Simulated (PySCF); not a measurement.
**Exact mass, isotope pattern and composition**

Species: Cu2O4(CO2)- cluster complex, `O=C1[O][Cu-]([O][Cu]2[O][O]2)[O]1` [radical].

Calculated for natural abundance.

(1) Find the molar and monoisotopic masses of [CCu2O6]-.

(2) Work out the cluster of the ion itself, one line a nominal mass.

(3) Which singly substituted isotopologues are there?

(4) What resolving power m/Δm just matches the spacing of the species with one 65Cu and with one 18O?

(5) Elemental analysis, calculated?

## Answers

(1) For [CCu2O6]-, with standard atomic weights, 6 × 15.999 + 1 × 12.011 + 2 × 63.546 = 235.097 g/mol. From the most abundant isotopes (16O, 12C, 63Cu), 6 × 15.994915 + 1 × 12.000000 + 2 × 62.929597 = 233.8287 u for neutral atoms; the ion's mass is 233.8292 u once 1 electron mass (0.000549 u) is added.

(2) 
```json
{"nominal mass": "234", "m/z (centroid)": "233.8292", "relative intensity": "100.0"}
{"nominal mass": "235", "m/z (centroid)": "234.8327", "relative intensity": "1.3"}
{"nominal mass": "236", "m/z (centroid)": "235.8275", "relative intensity": "90.4"}
{"nominal mass": "237", "m/z (centroid)": "236.8310", "relative intensity": "1.2"}
{"nominal mass": "238", "m/z (centroid)": "237.8259", "relative intensity": "21.0"}
{"nominal mass": "239", "m/z (centroid)": "238.8294", "relative intensity": "0.3"}
{"nominal mass": "240", "m/z (centroid)": "239.8300", "relative intensity": "0.3"}
```

Lines under 0.1 % of the tallest are left out. Abundances used (%; other tables differ somewhat): 16O 99.757, 17O 0.038, 18O 0.205; 12C 98.93, 13C 1.07; 63Cu 69.17, 65Cu 30.83.

(3) Intensity in % of the monoisotopic species:

```json
{"isotope": "13C", "mass shift (u)": "+1.00335", "m/z": "234.8326", "intensity (%)": "1.08"}
{"isotope": "17O", "mass shift (u)": "+1.00422", "m/z": "234.8334", "intensity (%)": "0.23"}
{"isotope": "65Cu", "mass shift (u)": "+1.99819", "m/z": "235.8274", "intensity (%)": "89.14"}
{"isotope": "18O", "mass shift (u)": "+2.00425", "m/z": "235.8335", "intensity (%)": "1.23"}
```

Species under 0.02 % are left out.

(4) They lie 0.00605 u apart at mass 235.83, so m/Δm is about 39000.

(5) O 40.83 %, C 5.11 %, Cu 54.06 %.

Cost: the calculation behind this (9 atoms in its input) took 33 min of wall time on one thread of Arm Neoverse V1, with a peak memory of 2.8 GiB. The host was shared, so the time is rough.
